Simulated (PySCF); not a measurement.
Consider `Cc1ccc(C)cc1` (C8H10). Non-hydrogen atoms are numbered in `[CH3:1][c:2]1[cH:3][cH:4][c:5]([CH3:6])[cH:7][cH:8]1`. These are map numbers, not IUPAC locants.

Level of theory: ωB97X-D3(BJ)/ma-def2-TZVP single points in PySCF, grid level 2; every species was optimised with PBE0-D3(BJ)/ma-def2-SVP. Thermal corrections: GFN2-xTB frequencies, unscaled, ideal gas at 298.15 K and 1 bar, quasi-RRHO entropy. These were taken at the GFN2-xTB minima.

**Question.** Rank these of its positions by gas-phase deprotonation enthalpy, most acidic first.
A. C1 (benzylic-type carbon)
B. C3 (aromatic carbon)

**Answer.** A (1628 kJ/mol), B (1691 kJ/mol).

**Question.** For C3 (aromatic carbon), what are ΔE (electronic) and ΔG(298 K) of the loss of the proton?

**Answer.** ΔE = 1726 and ΔG = 1659 kJ/mol, beside ΔH = 1691 kJ/mol. The product is `Cc1[c-]cc(C)cc1`.

**Question.** Of those listed, which site of deprotonation is favoured in acetonitrile (IEF-PCM), and by how much?

**Answer.** C1 (benzylic-type carbon), by 32 kJ/mol over C3 (aromatic carbon); the gas phase favours the same one.

The PySCF run behind this (18 atoms in its input) took 9.6 min of wall time on one thread of Intel Xeon Platinum 8488C, with a peak memory of 1.7 GiB. The host was shared with other jobs.
